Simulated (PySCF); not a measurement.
Point-charge models of `O=[N+]([O-])C1CCCC1` against its computed dipole.

Coordinates (PBE0-D3(BJ)/def2-TZVP, Å) and charges (e) from the PBE0/pcSseg-2 density (PySCF):

| atom | x | y | z | Mulliken | IAO | Hirshfeld | ESP-fitted |
| --- | --- | --- | --- | --- | --- | --- | --- |
| O1 | 1.366 | 0.900 | -1.763 | -0.3349 | -0.4012 | -0.1781 | -0.3816 |
| N2 | 1.837 | 0.649 | -0.676 | +0.4013 | +0.5782 | +0.2301 | +0.5838 |
| O3 | 3.018 | 0.656 | -0.410 | -0.3230 | -0.3922 | -0.1948 | -0.4173 |
| C4 | 0.893 | 0.244 | 0.424 | -0.0183 | -0.0651 | +0.0134 | +0.1688 |
| C5 | 0.384 | -1.177 | 0.131 | -0.0557 | -0.2696 | -0.0735 | -0.2379 |
| C6 | -0.989 | -0.975 | -0.497 | -0.0528 | -0.2688 | -0.0781 | -0.0105 |
| C7 | -1.551 | 0.199 | 0.295 | -0.0809 | -0.2658 | -0.0732 | -0.1031 |
| C8 | -0.352 | 1.140 | 0.463 | -0.0060 | -0.2848 | -0.0785 | -0.0631 |
| H9 | 1.506 | 0.292 | 1.320 | +0.0420 | +0.1702 | +0.0531 | +0.0164 |
| H10 | 0.286 | -1.696 | 1.088 | +0.0484 | +0.1489 | +0.0527 | +0.0911 |
| H11 | 1.083 | -1.751 | -0.479 | +0.0630 | +0.1568 | +0.0507 | +0.0980 |
| H12 | -0.882 | -0.704 | -1.550 | +0.0575 | +0.1501 | +0.0430 | +0.0451 |
| H13 | -1.610 | -1.871 | -0.439 | +0.0576 | +0.1451 | +0.0483 | +0.0300 |
| H14 | -2.393 | 0.688 | -0.196 | +0.0491 | +0.1482 | +0.0497 | +0.0428 |
| H15 | -1.900 | -0.147 | 1.273 | +0.0443 | +0.1337 | +0.0421 | +0.0545 |
| H16 | -0.391 | 1.720 | 1.385 | +0.0491 | +0.1510 | +0.0502 | +0.0265 |
| H17 | -0.307 | 1.842 | -0.370 | +0.0592 | +0.1655 | +0.0434 | +0.0566 |

Q: Form Σ q r in debye for every column and set it beside the full dipole.

A: The full density gives (-2.95, -1.13, 2.44) D, 3.99 D in size; dipole vectors point from the negative to the positive end.

| scheme | μx | μy | μz | size (D) | share of the full size (%) | angle to the full dipole (°) |
| --- | --- | --- | --- | --- | --- | --- |
| Mulliken | -3.79 | -1.30 | 2.37 | 4.66 | 117 | 7 |
| IAO | -3.21 | -1.27 | 3.08 | 4.63 | 116 | 4 |
| Hirshfeld | -1.94 | -0.80 | 1.57 | 2.62 | 66 | 1 |
| ESP-fitted | -2.98 | -1.14 | 2.41 | 4.00 | 100 | 1 |

Q: Which set comes closest?

A: Length of the difference vector: ESP-fitted 0.04 D, IAO 0.71 D, Mulliken 0.86 D, Hirshfeld 1.37 D. Closest: ESP-fitted. 

Q: What is left for the Hirshfeld atoms' own dipoles?

A: The shares of the density sum to the whole, so what Σ q r misses lies in dipoles about the nuclei. The atomic dipoles sum to (-2.95, -1.13, 2.44) − (-1.94, -0.80, 1.57) = (-1.01, -0.33, 0.87) D, 1.37 D in size.

Q: With the origin at the mean of the coordinates, (0.000, 0.001, 0.000) Å, which are the largest single terms, by size, of the Mulliken dipole along the direction of the full one?

A: O3 +4.14, N2 -3.77, O1 +3.77, C7 -0.49, H15 +0.47 D; all 17 atoms together +4.62 D. The single terms depend on the origin, their sum doesn't.

Q: Give the size of the full dipole in other units.

A: 3.99 D = 1.571 au = 0.831 e·Å = 13.32 × 10⁻³⁰ C·m.

The structure is a single PBE0-D3(BJ)/def2-TZVP conformer in the gas phase; no vibrational or solvent corrections.

Cost: the PBE0/pcSseg-2 NMR shielding run behind this (17 atoms in its input) took 3.9 min on 2 threads of Intel Xeon at 2.5 GHz, with a peak memory of 2.8 GiB. The host was shared, so the time is rough.
